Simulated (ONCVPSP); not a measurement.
# Es: one change to an ONCV potential, before and after

```json
{"Element": "einsteinium (Es)", "Generator": "ONCVPSP 4.0.1", "Type": "optimised norm-conserving Vanderbilt (ONCV)", "Functional": "PBE", "Relativity": "non-relativistic", "Frozen core": "[Xe] 4f14 5d10", "Valence charge": "21", "Reference configuration": "5f11 6s2 6p6 7s2", "Partial waves": "6s+7s: rc 2.80 bohr, ncon 3, nbas 7, qcut 4.6 1/bohr, 2 projectors; 6p: rc 2.75 bohr, ncon 3, nbas 7, qcut 4.9 1/bohr, 2 projectors, debl 3 Ha; d scattering state at 0.22 Ha: rc 2.60 bohr, ncon 4, nbas 8, qcut 3.7 1/bohr, 2 projectors, debl 3.8 Ha; 5f: rc 0.90 bohr, ncon 4, nbas 8, qcut 14 1/bohr, local", "Local potential": "the f channel", "Core correction": "Teter function, fcfact 4, rcfact 1.35"}
```

In the d channel the program set the typed energies aside and used 0.050, 3.850 Ha.

Change: f: nproj 1; local potential polynomial inside 0.60 bohr (lpopt 5, dvloc0 0 Ha).

Cutoffs: the cutoffs (Ha) at which the residual kinetic energy of the hardest occupied pseudo-wave falls to 1 and 0.1 mHa per electron; they do not see the model core or the augmentation charge, which bear on the density cutoff. Errors are all-electron minus pseudo energies relative to the spin-unpolarised reference configuration.

Q: Predict the effect on cutoff, ghosts and configuration errors.

A: The potential gets neither clearly harder nor softer (91 Ha and 209 Ha → 91 Ha and 209 Ha); the bound ghosts move from p, s to d, p, s; of the 4 tests that both files solve, the error grows in 1 and shrinks in 0 by more than 15 % and 0.3 meV (median size 2.7 → 4.7 meV); the range in which the s phases agree widens (upper end 1.4 → 2.6); the range in which the p phases agree narrows (upper end 3.9 → 0.5). In the separable form a ghost depends on how the local part lies against the semilocal potential of the channel, so the choice of the local part can create or remove one.

| quantity | base | changed |
| --- | --- | --- |
| cutoff, loose | 91 Ha | 91 Ha |
| cutoff, tight | 209 Ha | 209 Ha |
| bound ghosts | s, p | s, p, d |
| GHOST(+) flags under 300 eV | d at 32.5 eV, s at 46.8 eV | p at 36.3 eV |
| error for 5f11 6s2 6p6 7s1, meV [ΔE 5.53 eV] | +0.1 | 0.0 |
| error for 5f11 6s2 6p6 7s0, meV [ΔE 15.82 eV] | +0.3 | +0.3 |
| error for 5f10 6s2 6p6 7s0, meV [ΔE 49.63 eV] | +61 | +58 |
| error for 5f10 6s2 6p6 6d1 7s1, meV [ΔE 18.75 eV] | -5.0 | -9.1 |
| s: phases at 2.84 bohr within 0.05 rad from the reference energy up to (Ha; the scan ends near 5) | 1.4 | 2.6 |
| p: phases at 2.79 bohr within 0.05 rad from the reference energy up to (Ha; the scan ends near 5) | 3.9 | 0.5 |
| d: phases at 2.64 bohr within 0.05 rad from the reference energy up to (Ha; the scan ends near 5) | 1.2 | to the end of the scan |
| f: phases at 0.92 bohr within 0.05 rad from the reference energy up to (Ha; the scan ends near 5) | to the end of the scan | to the end of the scan |
| rms error of d²Exc/dni dnj with the model core, mHa | 2.37 | 2.37 |

 A true bound ghost makes a file unfit for plane-wave use even where its test errors are small: the radial tests pick states by their node count and pass the ghost by.

Time and hardware: of two timed runs behind this, the shorter took 8.6 s of wall time and the longer 8.9 s, on one thread (processor not recorded).
